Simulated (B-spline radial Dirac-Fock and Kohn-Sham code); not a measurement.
## No¹⁰⁰⁺: scattering cross sections and density moments

System: No¹⁰⁰⁺, 1s2.

Calculated with an atomic code on a B-spline grid, using Dirac-Fock orbitals of the configuration average with a finite nucleus.

```
Sum of ⟨r⟩                          : 0.02312 bohr
Sum of ⟨r²⟩                         : 0.0003812 bohr²
Sum of ⟨1/r⟩                        : 299.98 per bohr
Langevin diamagnetic susceptibility : -0.000302 × 10⁻⁶ cm³/mol
Lamb shielding (α²/3)Σ⟨1/r⟩         : 5325 ppm
```

Coherent scattering is the Thomson cross section weighted by f₀², without anomalous dispersion; incoherent scattering is Klein-Nishina weighted by S. The Lamb formula is the non-relativistic shielding expression. Electron correlation is left out. A dash stands where the photon energy is too low for the impulse approximation behind that column.

```csv
hν (keV),coherent (b),incoherent (b),incoherent per electron (b)
1,2.661,–,–
5,2.660,–,–
8.0478,2.659,–,–
17.4793,2.654,–,–
20,2.651,–,–
30,2.639,–,–
50,2.602,–,–
200,1.946,–,–
```
